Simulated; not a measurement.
Input:

```yaml
crystal:
  periodic: [false, false, false]
  atoms:
    - { symbol: Al, position_ang: [0.0, 0.0, 0.0] }
    - { symbol: H, position_ang: [0.0, 0.0, 1.91] }
    - { symbol: F, position_ang: [1.4635, 0.0, -0.845] }
    - { symbol: F, position_ang: [-1.4635, 0.0, -0.845] }
    - { symbol: Cl, position_ang: [0.1058, -2.3986, 0.7978] }
    - { symbol: H, position_ang: [0.0433, -0.9822, 1.9502] }
basis:
  gaussian: { orbitals: def2-SVP }
hamiltonian:
  xc: b3lyp
  dispersion: d4
relax:
  f_tol: 0.15
  max_steps: 25
  restrain:
    - { distance: [0, 4], at: 2.23, k: 30.0 }
    - { distance: [5, 1], at: 0.66, k: 30.0 }
    - { distance: [0, 1], at: 2.76, k: 30.0 }
    - { distance: [5, 4], at: 2.57, k: 30.0 }
```

Launched with:

```bash
$ dft run input.yaml --threads 1 --pin off --max-ram 2048MiB --backend cpu --events-out ev --progress --plain --runs-dir out
```

Hardware: 1 thread of Arm Neoverse V2, with other jobs on the host.

Roughly how long does this run take, and how much memory?

19 s, with a peak of 0.14 GiB, for 8 ionic steps.
